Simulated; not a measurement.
The gradient vanishes at this geometry of SbHF (point group Cs).

```xyz
3

Sb     0.0423     0.0000    -0.8394
H      1.3100     0.0000     0.3337
F     -1.3524     0.0000     0.5057
```
Charge 0, spin multiplicity 2.

**Question.** Minimum or saddle, according to B3LYP (VWN5)-D3(BJ)/def2-TZVP with def2 ECPs, unrestricted as run?

**Answer.** Minimum. Harmonic wavenumbers (cm⁻¹): 592, 657, 1896. The finite-difference Hessian keeps the D3 coordination weights fixed. At this point <S²> = 0.75. Spin–orbit coupling is left out, which matters for heavy atoms.
